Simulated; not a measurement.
The aim was a calculation of I₂Zn, charge -1, doublet, geometry from GFN2-xTB (such geometries of metal compounds can be far from the true shape) (a state made from the parent by changing its charge; the spin is typed, not shown lowest) (core potentials on I) (a gas-phase anion, which may not be bound at this level) with PBE0/def2-SVP.

The input:
Input:
```yaml
crystal:
  periodic: [false, false, false]
  atoms:
    - {symbol: Zn, position_ang: [-1.20083186, -0.31108620, -0.27389432]}
    - {symbol: I, position_ang: [0.17421087, 1.99842118, -1.36602408]}
    - {symbol: I, position_ang: [0.50550527, -1.82233465, 1.52105860]}
basis:
  gaussian:
    orbitals: def2-SVP
hamiltonian:
  xc: pbe0
total_charge: -1
magnetization: {spin_polarized: true, initial_magnetization: 1}
scf: {max_iter: 200}
```

It wrote (shortened):

```
Error: invalid value for `basis.gaussian`: such a run doesn't read scf.max_iter; remove what it names
```

Problem. Why isn't this the intended calculation, and what should change?

Solution. A plane-wave key was typed in a Gaussian-basis run. The program stops before any SCF cycle: `Error: invalid value for 'basis.gaussian': such a run doesn't read scf.max_iter; remove what it names`. Mend: drop it.
```diff
 magnetization: {spin_polarized: true, initial_magnetization: 1}
-scf: {max_iter: 200}
```
The mended run converges to -2374.47035 Eh.
